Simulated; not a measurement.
Gas-phase electronic energies from the program, PBE0-D4/def2-TZVP geometries. CBS: MP2 limit from def2 TZ/QZ plus the TZ coupled-cluster correction, frozen cores. This one scheme is used for every species. Functionals use def2-TZVPP. For Ga outer-core shells are correlated without core-valence functions, which leaves a few kJ/mol of doubt a bond. Scalar relativity is left out up to krypton. Each species was taken in one conformer, which may not be the lowest.

`[NH2][GaH][CH2]Cl` + `CC(O)F` → `CC(F)[O][GaH][NH2]` + `CCl`  (ligand exchange at a Ga–C bond)

Question: Is it downhill or uphill in electronic energy at CCSD(T)/CBS, and by how much? (Estimate.)

Answer: Computed: Downhill: ΔE = -18.7 kcal/mol.

Question: What do these levels give: CAM-B3LYP-D4, r2SCAN, r2SCAN0, BHLYP, HF/def2-TZVPP, MP2/def2-TZVPP? (Estimate.)

Answer: The calculation gave: CAM-B3LYP-D4 -20.4, r2SCAN -19.5, r2SCAN0 -19.4, BHLYP -20.5, HF/def2-TZVPP -22.2, MP2/def2-TZVPP -20.0 kcal/mol.

Largest T1 diagnostic among the species: 0.013.

In def2-TZVPP, CCSD(T) changes the Hartree–Fock value by +2.4 kcal/mol (the triples alone add +0.2 kcal/mol) and MP2 changes it by +2.2 kcal/mol. At CCSD(T), def2-SVP lies −3.1 kcal/mol from the extrapolated value and def2-TZVPP −1.1 kcal/mol. From BLYP to BHLYP (50 % exact exchange), in def2-TZVPP and without D4, ΔE moves by −1.5 kcal/mol.

Wall-clock times of runs on species here: PBE0-D4/def2-TZVP vibrational analysis (4 runs), 16 s to 3.9 min each. They ran on 2 to 4 threads of various AMD EPYC and Intel Xeon processors (where recorded), plus one NVIDIA H100 GPU for one of the runs. Some shared hosts and GPUs; development build.
